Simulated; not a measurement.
Coupled-cluster diagnostics for the cluster Si4Ge⁻.

Geometry of the doublet (B3LYP-D4/def2-SVPD):

```
atom   x (Å)   y (Å)   z (Å)
 Si1   0.228   1.474   1.827
 Si2  -0.952   0.182   0.374
 Si3   0.673  -0.197  -1.553
 Si4   1.535  -0.138   0.701
 Ge5  -1.484  -1.320  -1.349
```

Correlated methods freeze 29 core orbitals; core or outer-core shells of Ge are correlated, in sets that lack core-valence functions. Another isomer (doublet) lies 1.04 eV lower at PBE0-D4/def2-TZVPD; other spin states weren't run for this one.

Question: Estimate the CCSD(T) correlation energy, the shares of MP2 and (T), T1 and the reference's ⟨S²⟩ for: charge -1, doublet, own geometry in def2-SVPD; and the rough time on 4 threads of Arm Neoverse V2 on a shared host.

Answer: 
```json
{"state": "charge -1, doublet, own geometry", "basis": "def2-SVPD", "correlation (eV)": "-18.182", "MP2 share (%)": "89.4", "(T) share (%)": "7.1", "T1": "0.049", "⟨S²⟩ (pure)": "1.14 (0.75)", "wall time": "47 s", "remarks": "large T1, spin-contaminated"}
```
Customary marks for T1 are 0.02 (closed shells), 0.045 (open shells) and about 0.05 (3d metals). T1 exceeds 0.02 in 1 of 1 rows and 0.045 in 1; the higher it lies, the less the single-reference result can be trusted.
